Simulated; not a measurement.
Gas-phase electronic energies from the program, PBE0-D4/def2-TZVP geometries. CCSD(T)/CBS adds triple-zeta CCSD(T) − MP2 to the extrapolated MP2 energy (def2 sets, frozen cores). This one scheme is used for every species. Functionals use def2-TZVPP. B3LYP here is the variant with VWN-RPA as its local correlation; programs differ in this. For Se outer-core shells are correlated without core-valence functions, which leaves a few kJ/mol of doubt a bond. Scalar relativity is left out up to krypton. One conformer a species, not always the lowest.

`[SiH3]NC(Cl)=[Se]` + `[OH][Al]([OH])[O][SiH3]` → `[OH][Al]([O][SiH3])[O][SiH3]` + `NC(Cl)=[Se]`  (ligand exchange at the Si–N bond)

Question: Is it downhill or uphill in electronic energy at CCSD(T)/CBS, and by how much? (Best estimate.)

Answer: Computed: Downhill: ΔE = -0.61 eV.

Question: What do these levels give: PBE0-D4, B3LYP, HF/def2-TZVPP, MP2/def2-TZVPP, SCS-MP2/def2-TZVPP, MP2/def2-QZVPP? (Best estimate.)

Answer: the program gave: PBE0-D4 -0.61, B3LYP -0.71, HF/def2-TZVPP -0.89, MP2/def2-TZVPP -0.58, SCS-MP2/def2-TZVPP -0.63, MP2/def2-QZVPP -0.58 eV.

Largest T1 diagnostic among the species: 0.016.

From PBE to PBE0 (25 % exact exchange), in def2-TZVPP and without D4, ΔE moves by −0.06 eV. The D4 term adds +0.06 eV with B3LYP and +0.03 eV with PBE0; it sums over pairs of atoms, weighted by their polarisabilities, and B3LYP, whose exchange is more repulsive, gets the larger term. In def2-TZVPP, CCSD(T) changes the Hartree–Fock value by +0.28 eV (the triples alone add +0.05 eV) and MP2 changes it by +0.31 eV.

Wall-clock times of runs on species here (6 to 13 atoms): PBE0-D4/def2-TZVPP single point (4 runs), 2.8 to 5.5 s each on 2 to 8 threads; CCSD(T)/def2-TZVPP single point (4 runs), 3.6 s to 5.1 min each on 2 to 8 threads, plus one NVIDIA H100 GPU for one of the runs. They ran on various AMD EPYC and Arm Neoverse processors. The hosts and some GPUs were shared, and the program was a development build.
